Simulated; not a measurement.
Reactions of C2H8SiSn, SMILES `C=C[SiH2][SnH3]`.

Gas-phase electronic energies from the program, PBE0-D4/def2-TZVP geometries. CBS: MP2 limit from def2 TZ/QZ plus the TZ coupled-cluster correction, frozen cores. This one scheme is used for every species. DFT in def2-TZVPP. Elements past krypton have def2 core potentials. For Ge, Se, Sn outer-core shells are correlated without core-valence functions, which leaves a few kJ/mol of doubt a bond. Scalar relativity is left out up to krypton. Each species was taken in one conformer, which may not be the lowest.

```csv
reaction,CCSD(T)/CBS(def2) (kJ/mol)
`C=C[SiH2][SnH3]` + H₂Se → `[SeH][SnH3]` + `C=C[SiH3]`,-50
`C=C[SiH2][SnH3]` + `[AlH2][SH]` → `C=C[SiH2][S][AlH2]` + `[SnH4]`,?
`C=C[SiH2][SnH3]` + `CCCCO` → `C=COCCCC` + `[SiH3][SnH3]`,?
`C=C[SiH2][SnH3]` + `BN` → `BN[SiH2]C=C` + `[SnH4]`,-14
`C=C[SiH2][SnH3]` + `FC[SiH2]F` → `F[SiH2][CH](F)[SnH3]` + `C=C[SiH3]`,52
`C=C[SiH2][SnH3]` + H₂O → `C=C[SiH2]O` + `[SnH4]`,-56
`C=C[SiH2][SnH3]` + `[SH][GeH3]` → `C=C[SiH2][S][GeH3]` + `[SnH4]`,?
`C=C[SiH2][SnH3]` + HCl → `[Cl][SnH3]` + `C=C[SiH3]`,-61
`C=C[SiH2][SnH3]` + `B[SiH2]Cl` → `B[SiH](Cl)[SnH3]` + `C=C[SiH3]`,-7
`C=C[SiH2][SnH3]` + `C#CN` → `C#C[NH][SnH3]` + `C=C[SiH3]`,22
```

Problem. Fill in the missing values. (Best estimate.)

Solution. Computed: `C=C[SiH2][SnH3]` + `[AlH2][SH]` → `C=C[SiH2][S][AlH2]` + `[SnH4]`: -36.7 kJ/mol; `C=C[SiH2][SnH3]` + `CCCCO` → `C=COCCCC` + `[SiH3][SnH3]`: +40.9 kJ/mol; `C=C[SiH2][SnH3]` + `[SH][GeH3]` → `C=C[SiH2][S][GeH3]` + `[SnH4]`: -40.7 kJ/mol.

Largest T1 diagnostic: 0.014, for `C#C[NH][SnH3]`.

Wall times of runs on species here (2 to 19 atoms): PBE0-D4/def2-TZVPP single point (24 runs), 0.2 to 14 s each on 2 to 4 threads, plus one NVIDIA H100 GPU for 2 of the runs; PBE0-D4/def2-TZVP vibrational analysis (20 runs), 0.8 s to 5 min each on 2 to 4 threads, plus one NVIDIA H100 GPU for one of the runs. They ran on various AMD EPYC, Arm Neoverse and Intel Xeon processors (where recorded). Some hosts and some GPUs were shared with other jobs. The program was a development build.
